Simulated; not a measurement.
The numbers below are computed, except where a source is named.
Neutral livermorium, configuration [Rn] 5f14 6d8 7s2 7p4 7d2 (a chosen configuration; the ground configuration is not known). Level of theory: scalar-relativistic Kohn-Sham, r2SCAN, spin-polarised, spherical densities, finite nucleus; open shells are filled with parallel spins first (spin-orbit coupling, left out, can overturn this in heavy ions); meta-GGA in the generalised Kohn-Sham scheme; Fermi nuclear charge, rms radius 6.12 fm (estimated from 0.836 A^(1/3) + 0.57 fm) (a radial shooting solver on a logarithmic mesh with Libxc functionals).

Unscreened Slater integrals over Kohn-Sham orbitals (hartree). They are taken over the spin-up orbitals.

F0(7d,7d): 0.17115
F2(7d,7d): 0.086727
F4(7d,7d): 0.056188
F0(7d,7p): 0.21510
F2(7d,7p): 0.081914
G1(7d,7p): 0.069933
G3(7d,7p): 0.044174
F0(7d,7s): 0.22284
G2(7d,7s): 0.015749
F0(7d,6d): 0.22744
F2(7d,6d): 0.038750
F4(7d,6d): 0.014935
G0(7d,6d): 0.0061394
G2(7d,6d): 0.0081806
G4(7d,6d): 0.0069480
F0(7p,7p): 0.34766
F2(7p,7p): 0.19075
F0(7p,7s): 0.39443
G1(7p,7s): 0.19858
F0(7p,6d): 0.41990
F2(7p,6d): 0.15183
G1(7p,6d): 0.059638
G3(7p,6d): 0.050992
F0(7s,7s): 0.48254
F0(7s,6d): 0.54325
G2(7s,6d): 0.17483
F0(6d,6d): 0.66356
F2(6d,6d): 0.35893
F4(6d,6d): 0.24450

Derived for the open shells (J is the average intra-shell exchange parameter used in DFT+U). 6d: Racah B = F2/49 - 5 F4/441 = 0.004553 hartree, C = 35 F4/441 = 0.01940 hartree, C/B = 4.26, F4/F2 = 0.681, J = (F2 + F4)/14 = 0.04310 hartree. 7p: J = F2/5 = 0.03815 hartree. 7d: Racah B = F2/49 - 5 F4/441 = 0.001133 hartree, C = 35 F4/441 = 0.004459 hartree, C/B = 3.94, F4/F2 = 0.648, J = (F2 + F4)/14 = 0.01021 hartree.

The calculation behind this took 0.37 s (wall time) on one thread (processor not recorded).
